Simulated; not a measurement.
Program: an electronic-structure code. Geometries: PBE0-D4/def2-TZVP. ΔE: electronic, gas phase. CBS: MP2 limit from def2 TZ/QZ plus the TZ coupled-cluster correction, frozen cores. DFT in def2-TZVPP. B3LYP here is the variant with VWN-RPA as its local correlation; programs differ in this. For Ge outer-core shells are correlated without core-valence functions, which leaves a few kJ/mol of doubt a bond. Scalar relativity is left out up to krypton. Each species was taken in one conformer, which may not be the lowest.

Consider the isomerisation: `C[C](F)(F)[GeH3]` → `FC[CH2][GeH2][F]`.

| level | ΔE (kJ/mol) | difference from CCSD(T)/CBS |
| --- | --- | --- |
| PBE-D4 | -105.8 | 16.3 |
| PBE0-D4 | -112.0 | 10.1 |
| B3LYP-D4 | -115.0 | 7.1 |
| B2PLYP | -122.2 | -0.1 |
| PBE | -106.9 | 15.2 |
| PBE0 | -112.9 | 9.2 |
| B3LYP | -116.8 | 5.3 |
| MP2/def2-TZVPP | -130.8 | -8.7 |
| SCS-MP2/def2-TZVPP | -130.8 | -8.7 |
| CCSD/def2-TZVPP | -123.0 | -0.9 |
| CCSD(T)/def2-TZVPP | -120.6 | 1.5 |
| HF/def2-QZVPP | -132.5 | -10.4 |
| MP2/def2-QZVPP | -132.4 | -10.3 |
| SCS-MP2/def2-QZVPP | -132.8 | -10.7 |
| HF/CBS(def2) | -132.8 | -10.7 |
| CCSD/CBS(def2) | -124.5 | -2.4 |
| CCSD(T)/CBS | -122.1 | 0 |

Largest T1 diagnostic among the species: 0.012.

From PBE to PBE0 (25 % exact exchange), in def2-TZVPP and without D4, ΔE moves by −6.1 kJ/mol.

CCSD(T)/CBS has its own doubt, a few kJ/mol and more with outer-core shells, so smaller differences from it don't rank the levels.

Wall times of runs on species here (11 atoms): PBE-D4/def2-TZVPP single point (2 runs), 2.8 to 2.9 s each; B3LYP-D4/def2-TZVPP single point (2 runs), 5.5 to 6 s each; PBE0-D4/def2-TZVP relaxation (2 runs), 24 to 30 s each; CCSD(T)/def2-TZVPP single point (2 runs), 5.4 to 5.7 min each. They ran on 4 threads of Arm Neoverse V1 or Arm Neoverse V2. The hosts were shared with other jobs. The program was a development build.
